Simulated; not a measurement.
Stretching the Si1–I3 bond in FISi (SMILES F[Si]I) (multiplicity 1 held, fragments rigid). Energies count from the point at 2.513 Å.
Geometry at that point (charge 0, multiplicity 1):
```
atom    x (Å)    y (Å)    z (Å)
----  -------  -------  -------
Si     0.7254   1.0195   1.1889
F      1.1609   2.1637   0.1435
I     -0.3888  -0.6367  -0.3384
```

| level | energy at R = 8.043 Å (eV) | cost |
|---|---|---|
| R-HF/def2-SVP | 5.097 | - |
| U-HF/def2-SVP | 2.166 | - |
| R-MP2/def2-SVP | 3.867 | - |
| U-MP2/def2-SVP | 3.127 | - |
| R-SCS-MP2/def2-SVP | 3.567 | - |
| U-SCS-MP2/def2-SVP | 3.030 | - |
| R-CCSD/def2-SVP | 3.722 | - |
| U-CCSD/def2-SVP | 2.932 | - |
| R-CCSD(T)/def2-SVP | -0.486 | - |
| U-CCSD(T)/def2-SVP | 3.027 | - |
| R-CCSDT/def2-SVP | 3.075 | - |
| R-CCSDT(Q)/def2-SVP | 2.766 | - |
| CASSCF(6,4)/def2-SVP | 2.890 | - |
| SC-NEVPT2 on CASSCF(6,4)/def2-SVP | 3.146 | ×2 |
| FIC-NEVPT4(SD) on CASSCF(6,4)/def2-SVP | 2.976 | ×1 |
| FIC-MRCISD on CASSCF(6,4)/def2-SVP | 2.970 | - |
| FIC-MRCISD+Q on CASSCF(6,4)/def2-SVP | 2.931 | ×1 |

The rows run from -0.486 (R-CCSD(T)/def2-SVP) to 5.097 eV (R-HF/def2-SVP). In def2-SVP the value moves R-HF 5.097, R-MP2 3.867, R-CCSD 3.722, R-CCSD(T) -0.486, a shift of -5.583 from R-HF to R-CCSD(T). At this length R-CCSD ends too high and R-CCSD(T) has turned over, falling below the starting point: both are failures of coupled cluster on a closed-shell reference for a broken bond, not the bond's true energy, which the multireference rows put at 2.890 to 3.146 eV in this basis.

R- and RO- levels are restricted; in cc, def2 and unpolarised 6-31G sets they are followed outwards from rest. U- levels take the lowest unrestricted solution at each point, which mixes spins at long bonds. Active spaces are followed from a long bond inwards. Curves can end on different states.

Cores are frozen in the correlated methods. Filled d and f shells under p-block atoms count as core.

Doubts at one or more of the structures used: a restricted determinant that unrestricted orbitals would lower (R-HF/def2-SVP, R-MP2/def2-SVP, R-SCS-MP2/def2-SVP, R-CCSD/def2-SVP, R-CCSD(T)/def2-SVP, R-CCSDT/def2-SVP, R-CCSDT(Q)/def2-SVP); a spin-contaminated determinant (U-HF/def2-SVP, U-MP2/def2-SVP, U-SCS-MP2/def2-SVP, U-CCSD/def2-SVP, U-CCSD(T)/def2-SVP); other coupled-cluster roots lie near (R-CCSD/def2-SVP, R-CCSD(T)/def2-SVP, R-CCSDT/def2-SVP, R-CCSDT(Q)/def2-SVP); T1 above 0.05 (R-CCSD/def2-SVP, R-CCSD(T)/def2-SVP, R-CCSDT/def2-SVP, R-CCSDT(Q)/def2-SVP); active orbitals that take no part (CASSCF(6,4)/def2-SVP, SC-NEVPT2 on CASSCF(6,4)/def2-SVP, FIC-NEVPT4(SD) on CASSCF(6,4)/def2-SVP, FIC-MRCISD on CASSCF(6,4)/def2-SVP, FIC-MRCISD+Q on CASSCF(6,4)/def2-SVP).

Codes used: unnamed code (Gaussian orbitals). Each number belongs to the level named beside it. In def2 rows elements past Kr take small-core potentials, without spin–orbit coupling.

Costs are rough ratios of core time to FIC-NEVPT4(SD) on CASSCF(6,4)/def2-SVP (about 2.8 s over the structures, on one shared machine); a dash marks a level with no comparable run of its own.

The program is a quantum-chemistry and plane-wave code.
